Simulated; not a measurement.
`[CH3][AlH][O][SiH3]` + CH₃SH → `[CH3][AlH][S]C` + silanol at 500 K and 1 bar (ligand exchange at the Al–O bond).

Isolated molecules relaxed with PBE0-D4/def2-TZVP; ΔE leaves out vibrations. CCSD(T)/CBS adds triple-zeta CCSD(T) − MP2 to the extrapolated MP2 energy (def2 sets, frozen cores). This one scheme is used for every species. Each species was taken in one conformer, which may not be the lowest.

| species | CCSD(T)/CBS energy (Eh) | H − E (kJ/mol) | S (J/(mol·K)) |
| --- | --- | --- | --- |
| `[CH3][AlH][O][SiH3]` | -648.63113 | 239.4 | 464.5 |
| CH₃SH | -438.22835 | 145.1 | 283.7 |
| `[CH3][AlH][S]C` | -720.14936 | 262.6 | 427.8 |
| `O[SiH3]` | -366.69042 | 127.4 | 292.9 |

H − E and S are ideal-gas, rigid-rotor, harmonic terms from PBE0-D4/def2-TZVP, for one conformer and one mirror image of each species. 1 Eh = 2625.50 kJ/mol, R = 8.31446 J/(mol·K).

Question: By hand: ΔE, ΔH, ΔS and ΔG.

Answer: ΔE = (-720.14936) + (-366.69042) − (-648.63113) − (-438.22835) = 0.01970 Eh = 51.7 kJ/mol. Δ(H − E) = 262.6 + 127.4 − 239.4 − 145.1 = 5.5, so ΔH = 57.2 kJ/mol. ΔS = 427.8 + 292.9 − 464.5 − 283.7 = -27.5 J/(mol·K). ΔG = 57.2 − 500 × (-27.5)/1000 = 71.0 kJ/mol.

Question: By hand: the equilibrium constant, and the temperature at which ΔG would vanish if ΔH and ΔS stayed fixed.

Answer: log₁₀ K = −ΔG/(RT ln 10) = -7.4. ΔH and −TΔS have one sign here, so there is no such temperature.

ΔH outweighs TΔS. A doubt of 5 kJ/mol in ΔE shifts log₁₀ K by 0.5 here. Other conformers and mirror images would add mixing entropy, several J/(mol·K) or more a flexible species. Modes under 60 cm⁻¹, often nearly free rotors, make the harmonic entropy too high. These are equilibria of isolated gas molecules and say nothing of rates. Largest T1 diagnostic: 0.011 (customary marks: 0.02 for closed shells, 0.045 for open ones).

Wall-clock times of runs on species here (6 to 11 atoms): PBE0-D4/def2-TZVP relaxation (4 runs), 2.7 s to 2 min each; PBE0-D4/def2-TZVP vibrational analysis (4 runs), 7.5 s to 4.1 min each. They ran on 2 to 4 threads of Intel Xeon 6975P-C (where recorded). Some hosts were shared with other jobs. The program was a development build.
